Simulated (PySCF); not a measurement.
Compound: fac-MoCl3(NCMe)3, C₆H₉Cl₃MoN₃ (quartet state).
Bonds: Mo1–Cl2, Mo1–N3, Mo1–Cl9, Mo1–N10, Mo1–Cl16, Mo1–N17, N3–C4, C4–C5, N10–C11, C11–C12, N17–C18, C18–C19. Hydrogens: H6, H7, H8 on C5; H13, H14, H15 on C12; H20, H21, H22 on C19.

The calculation used PBE0-D3(BJ)/def2-SVP geometry optimisation, gas phase, def2 core potentials past Kr (PySCF 2.14.0).

(1) How far are the bound atoms from Mo1?

(2) List the angles at Mo1.

(3) What is the shape at Mo1?

(4) What are the other bond lengths?

(5) Give some angles away from the centre.

## Answers

(1) 6 atoms: N10 2.140 Å, N3 2.141 Å, N17 2.141 Å, Cl16 2.373 Å, Cl2 2.373 Å, Cl9 2.374 Å. The nearest atom not counted as bound is C11, at 3.28 Å (others tie with it).

(2) 
```csv
angle,degrees,distance of the outer atoms (Å)
Cl16–Mo1–N17,177.3,4.51
Cl2–Mo1–N3,177.2,4.51
Cl9–Mo1–N10,177.2,4.51
Cl2–Mo1–Cl9,96.4,3.54
Cl2–Mo1–Cl16,96.4,3.54
Cl9–Mo1–Cl16,96.4,3.54
N3–Mo1–N10,92.8,3.10
N10–Mo1–N17,92.7,3.10
N3–Mo1–N17,92.4,3.09
N3–Mo1–Cl16,85.7,3.07
Cl2–Mo1–N10,85.5,3.07
N10–Mo1–Cl16,85.5,3.07
Cl2–Mo1–N17,85.4,3.07
Cl9–Mo1–N17,85.3,3.06
N3–Mo1–Cl9,85.2,3.06
```

(3) Octahedral: the three widest angles are 177.3°, 177.2° and 177.2°, the others run from 85.2° to 96.4°.

(4) N3–C4, N10–C11, N17–C18 1.154 Å; C4–C5, C11–C12, C18–C19 1.446 Å. (A selection.)

(5) Mo1–N3–C4 167.2°, N3–C4–C5 177.5°.

Charge 0, quartet. ⟨S²⟩ = 3.771 (exact for a quartet: 3.75). PBE0-D3(BJ)/def2-SVP frequencies: not computed here.

On one thread, AMD EPYC (x86_64), shared host, this took 1.8 h wall and 2.0 GiB of memory at its peak. That covers the optimisation of the geometry.
